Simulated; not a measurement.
Input:
A basis named .json is the Basis Set Exchange file of that set.

Input:
```yaml
crystal:
  periodic: [false, false, false]
  atoms:
    - {symbol: Si, position_ang: [-0.24147554, -1.01896928, -0.81829652]}
    - {symbol: N, position_ang: [-1.13307659, -0.70537793, 0.62903103]}
    - {symbol: Si, position_ang: [-2.04338470, 0.71114014, 1.05925508]}
    - {symbol: O, position_ang: [1.27969233, -0.40939608, -0.77566078]}
    - {symbol: Si, position_ang: [2.15446965, 0.82124421, -0.13252761]}
    - {symbol: H, position_ang: [-0.11520649, -2.47970110, -0.98657252]}
    - {symbol: H, position_ang: [-0.97247916, -0.38288886, -1.93086829]}
    - {symbol: H, position_ang: [-0.97470454, -1.35900557, 1.38595541]}
    - {symbol: H, position_ang: [-2.44958166, 1.36260612, -0.21436163]}
    - {symbol: H, position_ang: [-3.23999830, 0.30952081, 1.85378216]}
    - {symbol: H, position_ang: [1.38932701, 2.08896878, -0.20145829]}
    - {symbol: H, position_ang: [3.40659874, 0.95293860, -0.90662196]}
    - {symbol: H, position_ang: [2.47551018, 0.53256436, 1.28418106]}
basis:
  gaussian:
    orbitals: cc-pwCVTZ.json
magnetization: {spin_polarized: true, initial_magnetization: 1}
correlation: {method: ccsd_t, frozen_orbitals: {H: 0, N: 0, O: 0, Si: 1}}
```

What final total energy does it print?

-1002.76740 Eh (CCSD(T,core; 1s of Na to Cl frozen)/cc-pwCVTZ).

It need not be the lowest isomer of its formula.
